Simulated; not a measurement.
Results of a calculation; reference values are marked as such.
Task: Coulomb parameter of the 4f shell of the gadolinium ion Gd2+ in the model configuration [Xe] 4f6 5d1 6p1, as a second difference U = [E(n + 0.25) + E(n - 0.25) - 2 E(n)] / (0.25)^2 with all orbitals relaxed. "Bare": the charge of the atom changes with n. "Screened": the 6p shell takes up the change at fixed total charge, which measures U(4f,4f) + U(6p,6p) - 2 U(4f,6p). Code: a radial shooting solver on a logarithmic mesh with Libxc functionals. Model: scalar-relativistic Kohn-Sham, BLYP, spin-unpolarised, spherical densities, point nucleus. Estimate both.

Result: U(bare) = 18.502 eV, U(screened by 6p) = 9.671 eV, against the Slater integral F0(4f,4f) = 31.118 eV with frozen orbitals.

Timing: 5 timed runs behind this needed 0.16 to 0.17 s of wall time each (median 0.17 s), on one thread (processor not recorded).
